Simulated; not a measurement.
Sb IV, 48 electrons, occupied as [Kr] 4d10 5s2 (the NIST ground configuration). All-electron calculation, scalar-relativistic Kohn-Sham, PBE, spin-polarised, spherical densities, finite nucleus; Fermi nuclear charge, rms radius 4.6802 fm. Program: a radial shooting solver on a logarithmic mesh with Libxc functionals.

Local quantities along the radius. ELF = 1/(1 + alpha^2) is the electron localisation function; alpha = (tau - tau_W)/tau_unif compares the Pauli kinetic energy density with that of the uniform gas (summed over spins); r v_xc is r times the local exchange-correlation potential of spin up (hartree bohr); s = |grad rho|/(2 (3 pi^2)^(1/3) rho^(4/3)) is the reduced gradient; 4 pi r^2 rho is in e/bohr. tau is taken from the large components.

r (bohr)	ELF	alpha	r v_xc	s	4 pi r^2 rho
0.0009837	0.999	0.02325	-0.09882	0.7810	1.640
0.001302	0.999	0.02317	-0.1091	0.6863	2.670
0.001722	0.999	0.02367	-0.1244	0.6167	4.302
0.002279	0.999	0.02490	-0.1454	0.5673	6.833
0.002991	0.999	0.02705	-0.1719	0.5353	10.53
0.003957	0.999	0.03074	-0.2062	0.5167	16.03
0.005236	0.999	0.03682	-0.2479	0.5114	23.66
0.006928	0.998	0.04713	-0.2967	0.5193	33.48
0.009167	0.996	0.06556	-0.3511	0.5415	44.85
0.01213	0.990	0.1012	-0.4077	0.5800	55.98
0.01605	0.970	0.1771	-0.4604	0.6356	63.91
0.02106	0.893	0.3459	-0.5009	0.6984	65.85
0.02787	0.647	0.7390	-0.5273	0.7293	61.87
0.03688	0.360	1.333	-0.5435	0.6195	57.28
0.04879	0.351	1.361	-0.5968	0.3780	60.82
0.06456	0.592	0.8295	-0.7382	0.2828	74.35
0.08542	0.752	0.5735	-0.8615	0.3699	84.66
0.113	0.649	0.7346	-0.8986	0.5040	76.74
0.1484	0.353	1.355	-0.8711	0.4684	61.35
0.1963	0.422	1.171	-0.9824	0.2302	62.16
0.2597	0.724	0.6177	-1.182	0.2954	70.17
0.3436	0.718	0.6260	-1.175	0.5570	53.54
0.4547	0.260	1.686	-0.9633	0.6985	27.05
0.6016	0.364	1.321	-1.044	0.2089	22.38
0.796	0.758	0.5651	-1.253	0.3343	24.86
1.045	0.684	0.6793	-1.200	0.6155	17.08
1.382	0.398	1.229	-0.9895	0.9104	7.583
1.829	0.277	1.614	-0.8130	1.131	2.988
2.42	0.430	1.150	-0.6488	1.683	1.089
3.202	0.612	0.7965	-0.4951	3.475	0.2487
4.237	0.589	0.8355	-0.3344	9.822	0.02431
5.606	0.265	1.667	-0.1208	40.57	0.0007140

On this mesh the ELF has minima near r = 0.043, 0.17, 0.52, 1.8 bohr, which separate the shells, and maxima near 0.085 (0.75), 0.30 (0.77), 0.80 (0.76), 3.7 (0.63).

Self-consistent cycle (total energy in hartree, residual of the potential): 1: -6471.409347, 1e+01; 2: -6477.502140, 5e+00; 3: -6479.446172, 5e-01; 4: -6479.458374, 4e-01; 5: -6479.478294, 3e-02; 6: -6479.478928, 7e-03; 7: -6479.478944, 6e-04; 8: -6479.478943, 3e-04; 9: -6479.478942, 8e-05; 10: -6479.478942, 4e-05; 11: -6479.478942, 7e-06; 12: -6479.478942, 1e-07; 13: -6479.478942, 4e-08; 14: -6479.478942, 2e-09.

Cost: the calculation behind this needed 0.25 s of wall time on one thread of Intel Xeon Platinum 8488C. The host was shared with other jobs, which can slow a run.
